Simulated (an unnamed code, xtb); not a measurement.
Two structures of C3H8AlNO

Structure I is a singlet given by its coordinates and structure II is a singlet given by its coordinates. Both are isolated molecules in the gas phase, relaxed with PBE0-D3(BJ)/def2-SVP.

I (Å):

```csv
atom,x (Å),y (Å),z (Å)
C,-1.2470,0.1013,2.2329
C,1.9494,-1.0169,-1.7326
C,1.0425,-0.0440,-1.5770
Al,-0.4318,-0.8272,0.7392
N,-0.3394,-2.5841,0.5630
O,0.2368,0.1379,-0.5292
H,-1.6950,-0.5872,2.9660
H,-2.0381,0.7850,1.8840
H,-0.5040,0.7202,2.7620
H,-0.7200,-3.2650,1.2096
H,0.0520,-3.0525,-0.2470
H,2.1154,-1.7814,-0.9678
H,2.5581,-1.0508,-2.6371
H,0.9152,0.7207,-2.3564
```

Close contacts (Å): C1–Al4 1.94, C2–C3 1.34, C3–O6 1.33, Al4–N5 1.77, Al4–O6 1.73, C1–H7 1.10, C1–H8 1.10, C1–H9 1.10, C2–H12 1.09, C2–H13 1.09, C3–H14 1.10, N5–H10 1.01, N5–H11 1.01.

II (Å):

```yaml
atoms:
  - { symbol: C, position_ang: [-1.5898, 1.3080, 1.9663] }
  - { symbol: C, position_ang: [1.2253, 0.8164, -2.0073] }
  - { symbol: C, position_ang: [1.6471, 1.3825, -0.8685] }
  - { symbol: Al, position_ang: [-0.2172, 0.3414, 0.9929] }
  - { symbol: N, position_ang: [-1.9985, 1.1553, 0.5082] }
  - { symbol: O, position_ang: [1.0392, 1.3432, 0.3164] }
  - { symbol: H, position_ang: [-1.9866, 2.0330, -0.0082] }
  - { symbol: H, position_ang: [-2.8954, 0.6999, 0.3521] }
  - { symbol: H, position_ang: [-1.5339, 2.3623, 2.2632] }
  - { symbol: H, position_ang: [-2.2941, 0.7702, 2.6133] }
  - { symbol: H, position_ang: [-0.1428, -1.2347, 0.8999] }
  - { symbol: H, position_ang: [0.3007, 0.2321, -2.0573] }
  - { symbol: H, position_ang: [1.8144, 0.9208, -2.9194] }
  - { symbol: H, position_ang: [2.5809, 1.9632, -0.8573] }
```

Close contacts (Å): C1–Al4 1.94, C1–N5 1.52, C2–C3 1.34, C3–O6 1.33, Al4–N5 2.02, Al4–O6 1.74, C1–H9 1.10, C1–H10 1.10, C2–H12 1.09, C2–H13 1.09, C3–H14 1.10, Al4–H11 1.58, N5–H7 1.02, N5–H8 1.02.

**Question.** Estimate which is lower in electronic energy at CCSD(T)/def2-SVP + ΔMP2/def2-TZVPP, and by roughly how much.

**Answer.** The CCSD(T)/def2-SVP + ΔMP2/def2-TZVPP calculation puts structure I lower, by 1.669 eV.

Level by level:

| level | geometry | E(II) − E(I) (eV) | departure from the last row (eV) | job, with rough time for the two |
| --- | --- | --- | --- | --- |
| PBE0-D3(BJ)/def2-SVP | PBE0-D3(BJ)/def2-SVP | +1.458 | −0.211 | optimisation, 3.9 min |
| HF/def2-SVP | PBE0-D3(BJ)/def2-SVP | +1.568 | −0.101 | part of the CCSD(T) run |
| MP2/def2-SVP | PBE0-D3(BJ)/def2-SVP | +1.532 | −0.137 | part of the CCSD(T) run |
| CCSD(T)/def2-SVP | PBE0-D3(BJ)/def2-SVP | +1.463 | −0.206 | single point |
| CCSD(T)/def2-SVP + ΔMP2/def2-TZVPP | PBE0-D3(BJ)/def2-SVP | +1.669 |  | single point, 28 s |

The levels shown agree on the order. The largest departure from CCSD(T)/def2-SVP + ΔMP2/def2-TZVPP is that of PBE0-D3(BJ)/def2-SVP, 0.211 eV. Levels run at GFN2-xTB geometries aren't shown. The last row adds to CCSD(T) the change of the MP2 difference between the two basis sets, here +0.206 eV, a large step that makes the value less sure.

With thermal terms from frequencies at re-optimised GFN2-xTB minima (ideal gas, soft modes damped towards free rotors, one conformer each, 298.15 K, 1 atm): on the last row, ΔE + ΔZPE = +1.680, ΔH = +1.642, ΔG = +1.732 eV.

The correlated steps freeze 10 core orbitals. Run with the unnamed code, xtb 6.7.1; the last row on 2 threads of Intel(R) Xeon(R) 6975P-C (Granite Rapids) on a shared host.

Wall times with 14 atoms in the input: unnamed code (10 runs), 0.14 s to 2.6 min each. They ran on 2 threads of Intel Xeon 6975P-C (Granite Rapids). Each time covers all that its run computed. The machines were shared, and the unnamed code was a development build.
